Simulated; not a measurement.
trans-[Co(CN)2(NH3)4]+ (C₂H₁₂CoN₆⁺) was relaxed with r2SCAN-D4 (def2-SVP) in these states: charge +1 quintet, charge +1 singlet, charge +1 triplet, charge +2 doublet, neutral doublet. The geometries follow in no particular order.

A:

```xyz
21

Co   -0.0002    0.0001   -0.0005
C     0.7182    1.7599   -0.1041
N     1.1677    2.8384   -0.1664
C    -0.7177   -1.7601    0.1041
N    -1.1626   -2.8402    0.1709
N     1.8338   -0.7324    0.1050
H     1.8574   -1.6410    0.5793
H     2.4713   -0.0899    0.5863
H     2.2571   -0.8896   -0.8138
N    -1.8284    0.7472   -0.1060
H    -2.5032    0.0603   -0.4582
H    -1.8642    1.5817   -0.7000
H    -2.1903    1.0523    0.8018
N     0.0534   -0.1478   -1.9719
H     0.7472    0.4841   -2.3850
H    -0.8379    0.0885   -2.4166
H     0.2553   -1.1058   -2.2754
N    -0.0603    0.1335    1.9719
H    -0.8474   -0.3933    2.3640
H    -0.1213    1.1067    2.2886
H     0.7721   -0.2526    2.4260
```

B:

```xyz
21

Co   -0.0003   -0.0003   -0.0008
C     0.8562    1.4679   -0.8386
N     1.3906    2.3760   -1.3606
C    -0.8551   -1.4689    0.8380
N    -1.3848   -2.3783    1.3623
N     0.9938   -1.3400   -1.3458
H     1.0992   -2.2753   -0.9473
H     1.9190   -0.9943   -1.6081
H     0.4917   -1.4673   -2.2263
N    -0.9898    1.3457    1.3422
H    -1.8508    0.9445    1.7196
H    -1.2188    2.2330    0.8899
H    -0.4188    1.5949    2.1521
N    -1.6376    0.1649   -1.3737
H    -1.3622    0.6221   -2.2454
H    -2.4151    0.7146   -1.0032
H    -2.0365   -0.7482   -1.6005
N     1.6329   -0.1705    1.3767
H     1.3206   -0.4954    2.2939
H     2.1239    0.7175    1.4983
H     2.3419   -0.8425    1.0773
```

C:

| atom | x (Å) | y (Å) | z (Å) |
| --- | --- | --- | --- |
| Co1 | 0.0092 | -0.0007 | -0.0049 |
| C2 | -0.7954 | 0.5385 | 1.6061 |
| N3 | -1.1761 | 0.8982 | 2.6611 |
| C4 | 0.6592 | -0.5679 | -1.6737 |
| N5 | 1.2062 | -0.8963 | -2.6643 |
| N6 | 1.8131 | 0.3504 | 0.7510 |
| H7 | 2.5703 | 0.0890 | 0.1042 |
| H8 | 1.9727 | -0.1581 | 1.6306 |
| H9 | 1.9551 | 1.3395 | 0.9938 |
| N10 | -1.8644 | -0.3216 | -0.6612 |
| H11 | -1.9070 | -0.6266 | -1.6427 |
| H12 | -2.4518 | 0.5179 | -0.5759 |
| H13 | -2.3526 | -1.0339 | -0.1030 |
| N14 | -0.0477 | 1.8602 | -0.7054 |
| H15 | -0.3113 | 2.5541 | 0.0076 |
| H16 | -0.7098 | 1.9746 | -1.4833 |
| H17 | 0.8550 | 2.1541 | -1.1013 |
| N18 | 0.1220 | -1.8828 | 0.6303 |
| H19 | -0.4184 | -2.5306 | 0.0419 |
| H20 | -0.2097 | -2.0052 | 1.5972 |
| H21 | 1.0812 | -2.2527 | 0.5917 |

D:

```xyz
21

Co    0.000   -0.001   -0.001
C     0.844    1.134   -1.277
N     1.353    1.831   -2.067
C    -0.844   -1.137    1.274
N    -1.354   -1.836    2.062
N    -1.449   -0.592   -1.438
H    -1.856   -1.508   -1.226
H    -1.074   -0.620   -2.391
H    -2.240    0.057   -1.478
N     1.457    0.607    1.422
H     1.147    0.491    2.392
H     1.734    1.584    1.289
H     2.327    0.072    1.340
N    -1.262    1.578    0.658
H    -1.379    2.308   -0.051
H    -0.887    2.054    1.484
H    -2.191    1.250    0.935
N     1.254   -1.592   -0.642
H     1.500   -2.220    0.130
H     2.123   -1.267   -1.077
H     0.800   -2.191   -1.337
```

E:

Cartesian coordinates in Å:
```
Co 0.000 0.000 0.001
C 1.710 -0.139 1.069
N 2.704 -0.220 1.690
C -1.706 0.137 -1.074
N -2.698 0.215 -1.698
N -0.370 -2.122 0.358
H -1.359 -2.366 0.253
H -0.078 -2.406 1.298
H 0.142 -2.736 -0.281
N 0.408 2.119 -0.330
H -0.074 2.482 -1.158
H 1.409 2.299 -0.450
H 0.117 2.716 0.449
N 1.081 -0.495 -1.832
H 1.957 -0.990 -1.643
H 1.334 0.326 -2.387
H 0.521 -1.082 -2.456
N -1.121 0.499 1.807
H -1.859 1.184 1.619
H -0.520 0.883 2.541
H -1.597 -0.305 2.224
```

**Question.** Judge from the bond lengths which geometry belongs to which state (an estimate).

**Answer.** A is the charge +1 singlet (Co1–N14 1.978 Å, Co1–N6 1.978 Å, Co1–N10 1.978 Å); B is the neutral doublet (Co1–N14 2.143 Å, Co1–N6 2.143 Å, Co1–N10 2.144 Å); C is the charge +2 doublet (Co1–N14 1.989 Å, Co1–N6 1.987 Å, Co1–N10 2.011 Å); D is the charge +1 triplet (Co1–N14 2.126 Å, Co1–N6 2.125 Å, Co1–N10 2.126 Å); E is the charge +1 quintet (Co1–N14 2.185 Å, Co1–N6 2.184 Å, Co1–N10 2.183 Å).

The restricted singlet is unstable towards broken spin symmetry in Hartree–Fock (as tested in another run); at r2SCAN-D4/def2-SVP this wasn't settled. At PBE0-D4/def2-TZVP a singlet lies 0.83 eV below the charge +1 triplet. At PBE0-D4/def2-TZVP a singlet lies 1.80 eV below the charge +1 quintet. The name describes the singlet; other states may take another shape.

Run times: 5 timed runs behind this (r2SCAN-D4/def2-SVP relaxation; inputs of 21 atoms) took 24 s to 4.7 min of wall time each (median 83 s), on 4 threads of Arm Neoverse V2. Launch command: `dft run in.yaml --threads 4 --pin off --events-out ev --progress --plain --max-ram 9574MiB`. The hosts were shared, and the program was a development build.
